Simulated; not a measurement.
All-electron atom: the titanium ion Ti4+ in [Ar].

Calculated with a radial shooting solver on a logarithmic mesh with Libxc functionals: scalar-relativistic Kohn-Sham, BLYP, spin-unpolarised, spherical densities, finite nucleus; Fermi nuclear charge, rms radius 3.5921 fm.

Energy parts (hartree):
| part | energy |
|---|---|
| total | -850.47917 |
| kinetic | 857.78211 |
| electron-nucleus | -1986.02840 |
| Hartree | 318.50970 |
| exchange-correlation | -40.74257 |

Orbitals (lengths in bohr, moments of r in powers of bohr):
orbital,occ.,eigenvalue (hartree),<1/r>
1s,2,-180.9896,21.80
2s,2,-21.77733,4.546
2p,6,-18.37468,4.450
3s,2,-4.17793,1.444
3p,6,-3.27991,1.332

The highest occupied level is 3p at -89.251 eV. For comparison, the ionisation energy in NIST's Atomic Spectra Database is 99.30 eV (measured). In exact Kohn-Sham theory the highest level is minus the ionisation energy, but local and semilocal functionals leave it too shallow, through self-interaction and a potential that decays too fast; potentials with the right tail come closer.

Cost: the calculation behind this took 0.06 s on one thread (processor not recorded).
